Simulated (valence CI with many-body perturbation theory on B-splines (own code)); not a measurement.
The numbers below are computed, except where a source is named.
**Rf I in three bases**

Level of theory: configuration interaction combined with many-body perturbation theory (CI+MBPT): four valence electrons over a frozen Dirac-Fock core [Rn] 5f14, a basis of 7 s, 7 p, 8 d, 6 f, 4 g, 1 h functions for each j, with the one-electron correlation potential Σ1, the two-electron term Σ2, the three-electron term Σ3, Breit, model QED; selected CI, second order for the rest, scaled by the run's own slope (own B-spline code, finite nucleus).

With an open or low-lying d shell, typical errors are a few hundred cm⁻¹, and configurations can be misplaced against each other by 1,000 to 3,000. Among the levels kept, up to 310 cm⁻¹ of a level comes from second order outside the variational space, and about a tenth of that is noise between levels of different J, which matters for small intervals.

The reference run has the lowest level (6d3/2^2 7s^2) J=2 and an ionisation energy of 6.18434 eV. Its largest variational space holds 20000 state functions.

Levels are named by their leading jj configuration (3d3/2^4 stands for four electrons in 3d with j = 3/2), which in mixed levels can hold well under half, so a name can repeat and another be missing.

Changed runs:
A. basis 6 s, 6 p, 5 d, 5 f, 1 g
B. basis 5 s, 5 p, 4 d, 4 f

Excitation energies of the reference run in cm⁻¹, and shifts in cm⁻¹:

```
                 Level  Reference         A         B
(6d3/2 7s^2 7p1/2) J=2       3364      -272      -536
(6d3/2 6d5/2 7s^2) J=3       4717       -50       -25
    (6d3/2^2 7s^2) J=0       4935       +16      -217
(6d3/2 6d5/2 7s^2) J=2       7259       -10      -121
(6d3/2 6d5/2 7s^2) J=4       8197       -24       +61
(6d3/2 6d5/2 7s^2) J=1       8252       -25      -253
(6d3/2 7s^2 7p1/2) J=1       9046      -242      -389
(6d5/2 7s^2 7p1/2) J=2      11851      -298      -525
(6d5/2 7s^2 7p1/2) J=3      12008      -285      -506
    (6d5/2^2 7s^2) J=2      13242       -51      -171
    (6d5/2^2 7s^2) J=4      13670       +75      +352
(6d3/2 7s^2 7p3/2) J=2      15305      -297      -554
Ionisation energy (eV)    6.18434  -0.04618  -0.09442
```

Cost: 3 timed runs behind this took 98 s to 2.9 min of wall time each, on one thread of Arm Neoverse V2. The hosts were shared with other jobs, which can slow a run.
